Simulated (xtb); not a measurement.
CN, charge +1, singlet, geometry from GFN2-xTB (a state made from the parent by changing its charge). Base run: GFN0-xTB run with xtb.

Geometry (Å):
```xyz
2

C      0.0000     0.0000    -0.5934
N      0.0000     0.0000     0.5086
```
Charge +1, spin multiplicity 1.
All else is at xtb's defaults.
Base energy -3.00717 Eh.

Each row names what was changed in the base input (with any setting that the change needs).

| change | ΔE vs base (kcal/mol) | HOMO-LUMO gap (eV) |
|---|---|---|
| base | 0.000 | 2.56 |
| etemp = 5000 | ___ | 2.56 |
| file = coord | 0.000 | 2.56 |
| acc = 0.1 | 0.000 | 2.56 |
| etemp = 3000 | -0.236 | 2.56 |

Problem. What belongs in the gaps?

Solution. 
- etemp = 5000, ΔE vs base (kcal/mol): -2.81
